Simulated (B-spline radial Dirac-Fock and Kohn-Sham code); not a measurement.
## The N4-O23O23 Auger spectrum of U⁵⁺

System: the U⁵⁺ ion in the configuration [Rn] 5f1.

Input file task.json (cfg lists n, l and occupation; rrms is the nuclear radius in fm):

```json
{"items": [{
  "Z": 92,
  "q": 5,
  "cfg": [[1, 0, 2], [2, 0, 2], [2, 1, 6], [3, 0, 2], [3, 1, 6], [3, 2, 10], [4, 0, 2], [4, 1, 6], [4, 2, 10], [4, 3, 14], [5, 0, 2], [5, 1, 6], [5, 2, 10], [5, 3, 1], [6, 0, 2], [6, 1, 6]],
  "A": 238,
  "rrms": 5.8571,
  "do": ["binding", "quiet", "double"]
}]}
```

Run with: `python xray_run.py task.json out`

Method: Dirac-Fock energy differences between relaxed states, corrected for Breit and QED terms. Computed with a radial B-spline solver. The two-hole levels come from diagonalising the Coulomb interaction among the jj configurations; intensities are independent-particle Coulomb rates. Kinetic energies are from the vacuum level. No correlation. Open outer shells are spectators and are not coupled to the holes.

| kinetic energy (eV) | J | leading jj holes (weight) | leading LS term (weight) | intensity (%) |
| --- | --- | --- | --- | --- |
| 172.6 | 0 | O2O2 (1.00) | ³P0 (0.62) | 12.8 |
| 228.9 | 2 | O2O3 (1.00) | ¹D2 (0.70) | 65.6 |
| 231.7 | 1 | O2O3 (1.00) | ³P1 (1.00) | 1.0 |
| 280.4 | 0 | O3O3 (1.00) | ¹S0 (0.62) | 0.7 |
| 285.8 | 2 | O3O3 (1.00) | ³P2 (0.70) | 19.9 |

The strongest line, by its leading LS label ¹D2, lies at 228.9 eV. The mean weight of the leading component is 1.00 in jj and 0.73 in LS coupling, so jj labels describe these levels better.
